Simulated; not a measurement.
Consider the cleavage of the B–Si bond: `FCO[SiH2]BCl` + CH₃SH → `CSBCl` + `FCO[SiH3]`.

Program: an electronic-structure code. Geometries: PBE0-D4/def2-TZVP. ΔE: electronic, gas phase. CCSD(T)/CBS is the MP2 limit (def2-TZVPP, def2-QZVPP) plus CCSD(T) − MP2 in def2-TZVPP, frozen cores. This one scheme is used for every species. Functionals use def2-TZVPP. B3LYP here is the variant with VWN-RPA as its local correlation; programs differ in this. Each species was taken in one conformer, which may not be the lowest.

`FCO[SiH2]BCl`:

Cartesian coordinates in Å:
```
F -0.518 1.588 -1.118
C -0.485 1.795 0.250
O 0.339 0.885 0.851
Si 0.123 -0.761 0.691
B 0.773 -1.502 -1.066
Cl 0.374 -3.157 -1.433
H -0.090 2.799 0.421
H -1.521 1.707 0.600
H -1.325 -1.072 0.872
H 0.900 -1.362 1.806
H 1.431 -0.920 -1.873
```

CH₃SH:

```xyz
6

C     0.061   -0.487    0.019
S     0.405    1.186   -0.568
H     0.258   -0.585    1.086
H     0.743   -1.144   -0.522
H    -0.962   -0.788   -0.206
H    -0.504    1.818    0.191
```

`CSBCl`:

```xyz
8

C     0.699   -1.082    0.205
S    -0.368    0.104    1.058
B    -0.807    1.242   -0.219
Cl   -1.856    2.587    0.170
H     0.801   -0.809   -0.844
H     1.679   -1.083    0.681
H     0.260   -2.075    0.285
H    -0.408    1.116   -1.335
```

`FCO[SiH3]`:

Z-matrix (Å, degrees):
```
C
O 1 1.369
F 1 1.378 2 110.6
H 1 1.098 2 111.9 3 118.7
H 1 1.092 2 108.7 3 -117.9
Si 2 1.660 1 124.0 3 -63.6
H 6 1.480 2 105.6 1 -159.4
H 6 1.482 2 111.6 1 80.8
H 6 1.488 2 109.0 1 -40.2
```

| level | ΔE (kcal/mol) |
| --- | --- |
| B3LYP | -26.5 |
| HF/def2-TZVPP | -25.4 |
| MP2/def2-QZVPP | -29.1 |
| MP2/CBS(def2) | -29.1 |

(1) What does CCSD(T)/CBS give? (Best estimate.)

Largest T1 diagnostic among the species: 0.013.

## Answers

(1) Computed: -26.5 kcal/mol. The listed levels differ from it by 0.0, 1.1, -2.6, -2.6 kcal/mol.

In def2-TZVPP, CCSD(T) changes the Hartree–Fock value by −1.2 kcal/mol (the triples alone add −0.7 kcal/mol) and MP2 changes it by −3.8 kcal/mol.

CCSD(T)/CBS has its own doubt, a few kJ/mol and more with outer-core shells, so smaller differences from it don't rank the levels.

Wall-clock times of runs on species here (6 to 11 atoms): PBE0-D4/def2-TZVPP single point (4 runs), 0.35 to 3.8 s each on 2 to 4 threads; CCSD(T)/def2-QZVPP single point, 14 s on 4 threads; MP2/def2-QZVPP single point (3 runs), 22 to 52 s each on 2 to 4 threads; PBE0-D4/def2-TZVP relaxation (4 runs), 2.7 s to 4.4 min each on 2 to 4 threads; CCSD(T)/def2-TZVPP single point (4 runs), 1.4 s to 3.1 min each on 2 to 4 threads; PBE0-D4/def2-TZVP vibrational analysis (3 runs), 7.5 s to 2 min each on 2 to 4 threads. They ran on various Arm Neoverse and Intel Xeon processors (where recorded). Some hosts were shared, so the times are rough. The program was a development build.
